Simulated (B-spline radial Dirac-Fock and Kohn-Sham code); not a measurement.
## Th⁶⁺: eigenvalues, ΔSCF and the reference

System: Th⁶⁺ in the configuration 1s2 2s2 2p6 3s2 3p6 3d10 4s2 4p6 4d10 4f14 5s2 5p6 5d10 6s2 6p4.

The density-functional columns are spherical, spin-unpolarised Dirac-Kohn-Sham results without Breit or QED terms: −ε is minus the orbital energy of the initial state and ΔSCF the difference of two total energies. The reference in the last column comes from ΔSCF Dirac-Fock with Breit, self-energy and vacuum polarisation, finite nucleus, configuration average. All numbers are from a radial atomic solver, in eV; a selection of levels is shown. For the 1s level of heavy atoms much of the gap between ΔSCF and the reference is the Breit and QED part, -681.2 eV here; for other levels the error of the functional can be larger.

```
     level    PBE −ε  PBE ΔSCF    LDA −ε  LDA ΔSCF  Dirac-Fock
    K (1s)  109728.2  110477.2  109647.0  110393.1    109718.0
   L1 (2s)   20378.8   20524.0   20365.8   20511.3     20553.0
L2 (2p1/2)   19656.9   19846.2   19650.5   19839.9     19768.0
L3 (2p3/2)   16224.3   16373.8   16221.4   16371.1     16375.3
   M1 (3s)    5154.0    5200.5    5150.6    5197.2      5266.4
M2 (3p1/2)    4822.0    4872.2    4820.6    4870.8      4912.7
M3 (3p3/2)    4035.8    4079.5    4035.3    4079.2      4128.5
M4 (3d3/2)    3499.0    3551.3    3499.2    3551.6      3568.0
M5 (3d5/2)    3337.6    3387.7    3337.9    3388.1      3409.3
   N1 (4s)    1342.7    1365.4    1341.0    1363.8      1410.8
N2 (4p1/2)    1193.3    1216.1    1192.5    1215.4      1252.0
N3 (4p3/2)     990.7    1011.8     989.9    1011.0      1048.1
N4 (4d3/2)     749.8     770.9     749.7     770.8       793.4
N5 (4d5/2)     712.3     732.9     712.1     732.9       755.7
N6 (4f5/2)     396.3     417.5     396.7     418.0       419.3
N7 (4f7/2)     386.7     407.7     387.2     408.2       410.0
   O1 (5s)     344.0     356.9     344.2     357.2       371.8
O2 (5p1/2)     287.0     299.5     287.3     299.9       309.0
O4 (5d3/2)     156.3     167.0     156.5     167.3       167.0
O5 (5d5/2)     149.4     159.9     149.6     160.1       160.1
   P1 (6s)     104.2     111.5     104.6     112.0       111.7
 P2,3 (6p)     80.17     86.58     80.53     86.98       85.41
```

Q: Order the estimates of the K (1s) level by their distance from the Dirac-Fock value, nearest first.
A. LDA −ε
B. LDA ΔSCF
C. PBE −ε
D. PBE ΔSCF

A: C (10.2 eV), A (71.0 eV), B (675.1 eV), D (759.2 eV).

An eigenvalue near the reference for a deep level is a cancellation of errors: it lacks relaxation, carries self-interaction and omits Breit and QED terms.

Values without a named source are computed, but for edge energies of neutral atoms, which are taken from tables.

One of the runs behind this took 11 s of wall time on one thread of Arm Neoverse V2. The host was shared with other jobs.
